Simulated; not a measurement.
The multiplicity was assumed; other spin states weren't computed.

Cartesian coordinates (Å):
```xyz
23

Fe    -0.0004     0.0027     0.0204
C      1.1929     0.0284     1.7885
H      2.2844     0.0257     1.7928
C      0.3614     1.1759     1.8369
H      0.6886     2.2157     1.8360
C     -0.9865     0.7111     1.7468
H     -1.8773     1.3421     1.7273
C     -0.9879    -0.7281     1.8195
H     -1.8704    -1.3686     1.8159
C      0.3565    -1.1497     1.8180
H      0.7128    -2.1808     1.8259
C      1.4183    -0.0236    -1.4955
H      2.5075    -0.0528    -1.4015
C      0.7492     1.2249    -1.5744
H      1.3143     2.1603    -1.5535
C     -0.6644     1.2362    -1.5309
H     -1.2032     2.1855    -1.4625
C     -1.3984     0.0099    -1.5164
H     -2.4887     0.0395    -1.4345
C     -0.7286    -1.2385    -1.5732
H     -1.2952    -2.1731    -1.5486
C      0.6843    -1.2507    -1.5093
H      1.2220    -2.1995    -1.4282
```
Charge 0, spin multiplicity 2.

Question: Predict the total energy, highest occupied spin orbital, dipole moment and charge on the central atom (Mulliken) from PBE-D3(BJ)/def2-TZVP // r2SCAN-D4/def2-SVP run with an electronic-structure code.

Answer: 
| Property | Result |
|---|---|
| total energy | -1688.9332 Ha |
| highest occupied spin orbital | -2.45 eV |
| dipole moment | 0.68 D |
| charge on the central atom (Mulliken) | 0.31 e |
